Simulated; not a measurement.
Polarisability of neutral americium, [Rn] 5f7 7s2, at imaginary frequency. Calculated with a radial shooting solver on a logarithmic mesh with Libxc functionals: scalar-relativistic Kohn-Sham, LDA (Slater exchange, VWN5 correlation), spin-polarised, spherical densities, finite nucleus; open shells are filled with parallel spins first (spin-orbit coupling, left out, can overturn this in heavy ions); Fermi nuclear charge, rms radius 5.9048 fm. Response by self-consistent Sternheimer equations with the Hartree and adiabatic LDA kernel, the relativistic mass of each level held fixed and spin-orbit coupling left out.

w (hartree)  alpha1(iw) (bohr^3)
0.00266                    136.8
0.0143                     135.3
0.0360                     127.6
0.0697                     108.1
0.118                      79.48
0.186                      52.01
0.280                      32.41
0.413                      20.35
0.605                      13.14
0.892                      8.538
1.35                       5.325
2.12                       3.019
3.59                       1.463
6.94                      0.5397
17.5                      0.1188

Static values: alpha1 = 136.9 bohr^3 (20.29 angstrom^3; uncoupled 265.5). Recommended static value: 131 bohr^3 (Schwerdtfeger and Nagle, 2023 table).

Cost: the calculation behind this took 2.6 s of wall time on one thread (processor not recorded).
